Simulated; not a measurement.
The numbers below are computed, except where a source is named.
No11+, configuration [Rn] 5f5. Code: a radial shooting solver on a logarithmic mesh with Libxc functionals. Model: scalar-relativistic Kohn-Sham, LDA (Slater exchange, VWN5 correlation), spin-polarised, spherical densities, finite nucleus; open shells are filled with parallel spins first (spin-orbit coupling, left out, can overturn this in heavy ions); Fermi nuclear charge, rms radius 5.9 fm (estimated from 0.836 A^(1/3) + 0.57 fm).

Unscreened Slater integrals over Kohn-Sham orbitals (cm^-1). They are taken over the spin-up orbitals.

integral,value
"F0(6p,6p)",158780
"F2(6p,6p)",87642
"F0(6p,5f)",182090
"F2(6p,5f)",78564
"G2(6p,5f)",38474
"G4(6p,5f)",31298
"F0(6p,6s)",169370
"G1(6p,6s)",106240
"F0(6p,5d)",189340
"F2(6p,5d)",69904
"G1(6p,5d)",19845
"G3(6p,5d)",19874
"F0(5f,5f)",237770
"F2(5f,5f)",122900
"F4(5f,5f)",82491
"F6(5f,5f)",61495
"F0(5f,6s)",202620
"G3(5f,6s)",53836
"F0(5f,5d)",257840
"F2(5f,5d)",131500
"F4(5f,5d)",88065
"G1(5f,5d)",162520
"G3(5f,5d)",102460
"G5(5f,5d)",73990
"F0(6s,6s)",183980
"F0(6s,5d)",212950
"G2(6s,5d)",37602
"F0(5d,5d)",284910
"F2(5d,5d)",151030
"F4(5d,5d)",103660

Derived for the open shells (J is the average intra-shell exchange parameter used in DFT+U). 5f: F4/F2 = 0.671, F6/F2 = 0.500, J = (286 F2 + 195 F4 + 250 F6)/6435 = 10350 cm^-1.

The run behind this took 0.3 s of wall time on one thread (processor not recorded).
